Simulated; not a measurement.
Polarisabilities and homonuclear dispersion coefficients (atomic units). Level of theory: scalar-relativistic Kohn-Sham, LDA (Slater exchange, Perdew-Wang correlation), spin-polarised, spherical densities, finite nucleus; open shells are filled with parallel spins first (spin-orbit coupling, left out, can overturn this in heavy ions); Fermi nuclear charge, rms radius of each element as measured or else 0.836 A^(1/3) + 0.57 fm (a radial shooting solver on a logarithmic mesh with Libxc functionals). Response by self-consistent Sternheimer equations with the Hartree and adiabatic LDA kernel, the relativistic mass of each level held fixed and spin-orbit coupling left out. For heavy and open-shell atoms this level of theory can miss by tens of per cent. "Uncoupled" leaves out the induced potential. Quadrupole and octupole values are given only where no p, d or f shell is open.

P3+: configuration [Ne] 3s2; alpha1 (bohr^3) 6.412; alpha1, uncoupled 10.83; alpha2 (bohr^5) 13.42; alpha3 (bohr^7) 45.30; C6 15.84; C8 213.8
La: configuration [Xe] 5d1 6s2; alpha1 (bohr^3) 184.7; alpha1, uncoupled 360.5; C6 3265; recommended alpha1 215 +/- 20
Tl3+: configuration [Xe] 4f14 5d10; alpha1 (bohr^3) 5.379; alpha1, uncoupled 8.719; alpha2 (bohr^5) 21.24; alpha3 (bohr^7) 80.66; C6 31.65; C8 459.9
Pt: configuration [Xe] 4f14 5d9 6s1; alpha1 (bohr^3) 37.72; alpha1, uncoupled 71.53; C6 363.8; recommended alpha1 48 +/- 4
Ga3+: configuration [Ar] 3d10; alpha1 (bohr^3) 1.491; alpha1, uncoupled 1.839; alpha2 (bohr^5) 3.170; alpha3 (bohr^7) 8.620; C6 3.351; C8 28.57
Ag3+: configuration [Kr] 4d8; alpha1 (bohr^3) 4.164; alpha1, uncoupled 6.205; C6 18.94
O: configuration [He] 2s2 2p4; alpha1 (bohr^3) 5.999; alpha1, uncoupled 7.157; C6 18.14; recommended alpha1 5.3 +/- 0.2
Bh+: configuration [Rn] 5f14 6d4 7s2; alpha1 (bohr^3) 31.20; alpha1, uncoupled 60.62; C6 337.1

Recommended values: Schwerdtfeger and Nagle, table of static dipole polarisabilities (2023 update), measured or computed.

Run times: 8 timed runs behind this needed 0.24 to 2.2 s of wall time each (median 1.1 s), on one thread (processor not recorded).
